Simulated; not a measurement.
Values are calculated unless marked as measured or tabulated.
Question: Level of theory: scalar-relativistic Kohn-Sham, LDA (Slater exchange, Perdew-Wang correlation), spin-polarised, spherical densities, finite nucleus; open shells are filled with parallel spins first (spin-orbit coupling, left out, can overturn this in heavy ions); Fermi nuclear charge, rms radius of each element as measured or else 0.836 A^(1/3) + 0.57 fm (a radial shooting solver on a logarithmic mesh with Libxc functionals). Response by self-consistent Sternheimer equations with the Hartree and adiabatic LDA kernel, the relativistic mass of each level held fixed and spin-orbit coupling left out. For heavy and open-shell atoms this level of theory can miss by tens of per cent. Estimate the static dipole polarisabilities of Hf ([Xe] 4f14 5d2 6s2) and Bh3+ ([Rn] 5f14 6d4) and the C6 coefficients of the three pairs.

Answer: alpha = 94.82 and 10.63 bohr^3; C6 = 1203 (Hf-Hf), 241.5 (Hf-Bh3+), 75.20 (Bh3+-Bh3+) hartree bohr^6.

Timing: of two timed runs behind this, the shorter needed 3.6 s of wall time and the longer 4.1 s, on one thread (processor not recorded).
